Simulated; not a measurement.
`C#C[BH][ZnH]` + HCl → `Cl[BH][ZnH]` + `C#C`  (ligand exchange at a B–C bond)

Isolated molecules relaxed with PBE0-D4/def2-TZVP; ΔE leaves out vibrations. CCSD(T)/CBS adds triple-zeta CCSD(T) − MP2 to the extrapolated MP2 energy (def2 sets, frozen cores). This one scheme is used for every species. DFT in def2-TZVPP. Scalar relativity is left out up to krypton.

```json
{"level": "r2SCAN-D4", "ΔE (kJ/mol)": "-26.0"}
{"level": "MP2/def2-TZVPP", "ΔE (kJ/mol)": "-35.6"}
```

Q: What does CCSD(T)/CBS give? (An estimate is asked.)

A: the program gave: -36.3 kJ/mol. The listed levels differ from it by 10.3, 0.7 kJ/mol.

Q: What do rigid-rotor, harmonic-oscillator terms from PBE0-D4/def2-TZVP frequencies (298.15 K, 1 bar) make of the CCSD(T)/CBS value? (Best estimate.)

A: Computed: ΔZPE = +7.1 kJ/mol, ΔH = -30.9 kJ/mol, ΔS = -4 J/(mol·K), ΔG = -29.8 kJ/mol.

Largest T1 diagnostic among the species: 0.016.

Leaving LDA and LC-ωPBE aside and taking each functional with its dispersion term where it has one, the values, not all of them listed here, spread over 14.8 kJ/mol, from ωB97X-V to B97M-V. At CCSD(T), def2-SVP lies −5.1 kJ/mol from the extrapolated value and def2-TZVPP +1.9 kJ/mol. From BLYP to BHLYP (50 % exact exchange), in def2-TZVPP and without D4, ΔE moves by −5.2 kJ/mol.

CCSD(T)/CBS has its own doubt, a few kJ/mol, so smaller differences from it don't rank the levels.

Wall times of runs on species here (2 to 7 atoms): CCSD(T)/def2-SVP single point (2 runs), 0.1 to 0.25 s each; LC-wPBE/def2-TZVPP single point (2 runs), 2 to 2.8 s each; wB97X-V/def2-TZVPP single point (4 runs), 0.6 to 8 s each; PBE0-D4/def2-TZVP vibrational analysis (4 runs), 1.5 s to 1.8 min each. They ran on 2 threads of Arm Neoverse V1 or Arm Neoverse V2 (where recorded). Some hosts were shared, and the program was a development build.
